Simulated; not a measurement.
Species: Rn2+. Configuration: [Hg] 6p4.

All-electron calculation, scalar-relativistic Kohn-Sham, LDA (Slater exchange, Perdew-Wang correlation), spin-unpolarised, spherical densities, point nucleus; hard spherical wall at 1.5 bohr. Program: a radial shooting solver on a logarithmic mesh with Libxc functionals.

Energy parts (eV):
part                       energy
total                  -638805.35
kinetic                 741890.34
electron-nucleus      -1622631.47
Hartree                 253286.59
exchange-correlation    -11350.82

Orbitals (lengths in bohr, moments of r in powers of bohr; r(max) is where P^2 peaks):
orbital  occ.  eigenvalue (eV)    r(max)
1s          2        -98414.50  0.009123
2s          2        -17799.12   0.05343
2p          6        -15068.20   0.04492
3s          2        -4262.510    0.1509
3p          6        -3491.154    0.1521
3d         10        -2751.254    0.1240
4s          2        -921.5581    0.3383
4p          6        -670.6928    0.3591
4d         10        -395.1335    0.3645
5s          2        -105.4645    0.7381
4f         14         -94.6684    0.3247
5p          6         -31.4843    0.8192
5d         10          60.7973    0.9111
5f          0         167.3373    0.9971
6s          2         204.7457     1.153
6p          4         276.8707     1.182
6d          0         369.2963     1.206
7s          0         670.6645     1.286

The highest occupied level is 6p at 276.87 eV. The configuration is held as typed, so some empty levels lie below it. The pressure on the wall is 215000 GPa.

Cost: the run behind this took 0.13 s on one thread (processor not recorded).
